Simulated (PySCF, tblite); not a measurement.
Isomers of C4H9OPS, one GFN2-xTB conformer each. Single-point energies are computed at PBE0/pcSseg-1 (PySCF, gas phase, no added dispersion term), electronic only.

```csv
SMILES,GFN2-xTB relative energy (kcal/mol)
O=[PH]1CCSCC1,0.0
C=C[P@H](=O)CSC,33.2
```

Conformers: `[O:1]=[PH:2]1[CH2:3][CH2:4][S:5][CH2:6][CH2:7]1` with O1–P2–C3–C4 178°, P2–C3–C4–S5 -65°, C3–C4–S5–C6 67°, C4–S5–C6–C7 -67°; `[CH2:1]=[CH:2][P@H:3](=[O:4])[CH2:5][S:6][CH3:7]` with C1–C2–P3–O4 3°, C2–P3–C5–S6 -163°, P3–C5–S6–C7 -78°.

Q: What does PBE0/pcSseg-1 give for the same structures?

A: 
| SMILES | PBE0/pcSseg-1 E (Eh) | PBE0/pcSseg-1 (kcal/mol) | GFN2-xTB (kcal/mol) | point group |
| --- | --- | --- | --- | --- |
| O=[PH]1CCSCC1 | -972.03279 | 0.0 | 0.0 | Cs |
| C=C[P@H](=O)CSC | -971.99357 | 24.6 | 33.2 | C1 |

Both levels put the same isomer lowest. As drawn, the higher has a C=C bond outside aromatic rings, which the lower lacks.

Q: Which frontier levels, dipoles and rotational constants go with these structures?

A: 
```json
{"SMILES": "O=[PH]1CCSCC1", "HOMO (eV, PBE0/pcSseg-1)": "-6.89", "LUMO (eV)": "0.66", "dipole (D)": "3.33", "A, B, C (MHz)": "3413, 1385, 1076"}
{"SMILES": "C=C[P@H](=O)CSC", "HOMO (eV, PBE0/pcSseg-1)": "-6.48", "LUMO (eV)": "-0.91", "dipole (D)": "2.98", "A, B, C (MHz)": "4343, 958.9, 854.9"}
```

Q: What happens when harmonic zero-point energies from GFN2-xTB frequencies are added?

A: 
```
         SMILES  ZPE (kcal/mol)  electronic (kcal/mol)  with ZPE (kcal/mol)
  O=[PH]1CCSCC1            77.9                    0.0                  0.0
C=C[P@H](=O)CSC            75.3                   24.6                 22.0
```

The zero-point energies span 2.6 kcal/mol. The order is unchanged.

Run times: of two of the runs behind this (PBE0/pcSseg-1 NMR shielding; inputs of 16 atoms), the shorter took 40 s of wall time and the longer 73 s, on one thread (processor not recorded).
